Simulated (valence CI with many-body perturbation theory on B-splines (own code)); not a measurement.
**Rf⁸⁰⁺: calculated level list**

Level of theory: configuration interaction combined with many-body perturbation theory (CI+MBPT): six valence electrons over a frozen Dirac-Fock core [Ar], radial functions for each j: 7 s, 7 p, 8 d, 6 f, 4 g, 1 h, with the one-electron correlation potential Σ1, the two-electron term Σ2, the three-electron term Σ3, Breit, model QED; selected CI, second order for the rest, scaled by the run's own slope (own B-spline code, finite nucleus).

The last digits are not significant, and no measured levels were compared; by estimate large intervals hold to a few tenths of a per cent, small ones and those within an open d or f shell to about a per cent. Among the levels kept, up to 400 cm⁻¹ of a level comes from second order outside the variational space, and about a tenth of that is noise between levels of different J, which matters for small intervals. Only levels of the ground parity were solved; by the run's estimate the other parity begins above the list, which can be wrong where configurations are misplaced.

Levels 1 to 15 of 15, with energies above the lowest level, (3d3/2^4 3d5/2^2) J=4. "Leading %" is the weight of the configuration and term that name the level; weights of strongly mixed levels are sums over their largest components and can fall short, and the name can then belong to a minority configuration. In the jj column 3d3/2^4 stands for four electrons in 3d with j = 3/2.

```
No.  Configuration  Term  J  E (× 10³ cm⁻¹)  Leading %               Leading jj  Second component      g
  1            3d⁶    ³F  4            0.00         43  3d3/2^4 3d5/2^2 (100 %)       22 % 3d⁶ ⁵D  1.189
  2            3d⁶    ³P  2          113.73         35  3d3/2^4 3d5/2^2 (100 %)       23 % 3d⁶ ³D  1.199
  3            3d⁶    ³P  0          382.48         60   3d3/2^4 3d5/2^2 (99 %)       32 % 3d⁶ ¹S       
  4            3d⁶    ⁵D  4          2735.1         47  3d3/2^3 3d5/2^3 (100 %)       23 % 3d⁶ ³H  1.171
  5            3d⁶    ⁵D  3          2743.1         51  3d3/2^3 3d5/2^3 (100 %)       31 % 3d⁶ ³F  1.278
  6            3d⁶    ³H  6          2805.3         62  3d3/2^3 3d5/2^3 (100 %)       38 % 3d⁶ ¹I  1.078
  7            3d⁶    ⁵D  1          2813.2         38  3d3/2^3 3d5/2^3 (100 %)       32 % 3d⁶ ³P  1.175
  8            3d⁶    ³G  5          2818.1         63  3d3/2^3 3d5/2^3 (100 %)       37 % 3d⁶ ³H  1.113
  9            3d⁶    ³F  2          2930.3         46  3d3/2^3 3d5/2^3 (100 %)       28 % 3d⁶ ³P  0.999
 10            3d⁶    ³D  3          2945.4         35  3d3/2^3 3d5/2^3 (100 %)       24 % 3d⁶ ¹F  1.058
 11            3d⁶    ³P  0          3049.7         51   3d3/2^3 3d5/2^3 (99 %)       44 % 3d⁶ ¹S       
 12            3d⁶    ¹G  4          3125.1         51  3d3/2^3 3d5/2^3 (100 %)       25 % 3d⁶ ³F  1.038
 13            3d⁶    ³F  3          3152.1         60  3d3/2^3 3d5/2^3 (100 %)       35 % 3d⁶ ¹F  1.042
 14            3d⁶    ³P  1          3157.4         77  3d3/2^3 3d5/2^3 (100 %)       19 % 3d⁶ ³D  1.288
 15            3d⁶    ¹D  2          3162.8         33   3d3/2^3 3d5/2^3 (99 %)       26 % 3d⁶ ³P  1.102
```

The ionisation energy to 3d⁵ ²D5/2 of the next ion comes out as 10982 eV (NIST: 10980 ± 150 eV (theoretical)). All 15 levels together are meant to be complete up to 3289.5 × 10³ cm⁻¹.

The run behind this took 2.7 min of wall time on one thread of Intel Xeon at 2.3 GHz. The host was shared with other jobs, which can slow a run.
